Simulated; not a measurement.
Reactions of `N[CH2][ZnH]`.

Computed with an electronic-structure code on PBE0-D4/def2-TZVP structures; ΔE is electronic, products minus reactants. CBS: MP2 limit from def2 TZ/QZ plus the TZ coupled-cluster correction, frozen cores. This one scheme is used for every species. Scalar relativity is left out up to krypton. One conformer a species, not always the lowest.

Task: Order these by ΔE at CCSD(T)/CBS, lowest first. (Estimate.)
A. `N[CH2][ZnH]` + `N=C(O)[SiH3]` → `N[CH2][Zn][SiH3]` + `N=CO`
B. `N[CH2][ZnH]` + `OC(F)F` → `FC(F)[O][ZnH]` + CH₃NH₂
C. `N[CH2][ZnH]` + `C[CH2][AlH2]` → `C[CH2][AlH][CH2]N` + `[ZnH2]`
D. `N[CH2][ZnH]` + `BOCO[SiH3]` → `[SiH3]O[CH2][ZnH]` + `BOCN`

Result: B (-114.0 kJ/mol), A (-30.6 kJ/mol), C (-16.3 kJ/mol), D (-4.2 kJ/mol).

Largest T1 diagnostic: 0.016, for `[ZnH2]`.

Wall-clock times of runs on species here: PBE0-D4/def2-TZVP vibrational analysis (13 runs), 9 s to 4.6 min each. They ran on 2 to 4 threads of various Arm Neoverse and Intel Xeon processors (where recorded). Some shared hosts; development build.
